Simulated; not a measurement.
`BC(=C)Cl` + `CCOCN` → `BOCN` + `C=C(Cl)CC`  (formal exchange of groups at a B–C bond)

Isolated molecules relaxed with PBE0-D4/def2-TZVP; ΔE leaves out vibrations. CBS: MP2 limit from def2 TZ/QZ plus the TZ coupled-cluster correction, frozen cores. Functionals use def2-TZVPP. One conformer a species, not always the lowest.

| level | ΔE (kJ/mol) |
| --- | --- |
| r2SCAN-D4 | -169.7 |
| ωB97X-V | -167.6 |
| PBE | -166.6 |
| r2SCAN | -169.2 |
| CCSD/def2-TZVPP | -169.8 |
| CCSD(T)/def2-TZVPP | -171.3 |
| HF/def2-QZVPP | -157.6 |
| HF/CBS(def2) | -157.6 |

Task: What does CCSD(T)/CBS give? (Best estimate.)

Result: Computed: -171.6 kJ/mol. The listed levels differ from it by 1.9, 4.0, 5.0, 2.4, 1.8, 0.3, 14.0, 14.0 kJ/mol.

Largest T1 diagnostic among the species: 0.013.

The D4 term adds −3.7 kJ/mol with B3LYP and −2.0 kJ/mol with PBE0; it sums over pairs of atoms, weighted by their polarisabilities, and B3LYP, whose exchange is more repulsive, gets the larger term. In def2-TZVPP, CCSD(T) changes the Hartree–Fock value by −14.0 kJ/mol (the triples alone add −1.5 kJ/mol) and MP2 changes it by −21.5 kJ/mol.

B3LYP here is the variant with VWN-RPA as its local correlation; programs differ in this.

CCSD(T)/CBS has its own doubt, a few kJ/mol and more with outer-core shells, so smaller differences from it don't rank the levels.

Wall-clock times of runs on species here (8 to 14 atoms): PBE0-D4/def2-TZVPP single point (4 runs), 2.8 to 3.2 s each; wB97X-V/def2-TZVPP single point (4 runs), 8 to 8.5 s each; PBE0-D4/def2-TZVP relaxation (4 runs), 19 to 42 s each; CCSD(T)/def2-TZVPP single point (4 runs), 50 s to 5 min each. They ran on 2 to 4 threads of Arm Neoverse V1. The hosts were shared with other jobs. The program was a development build.
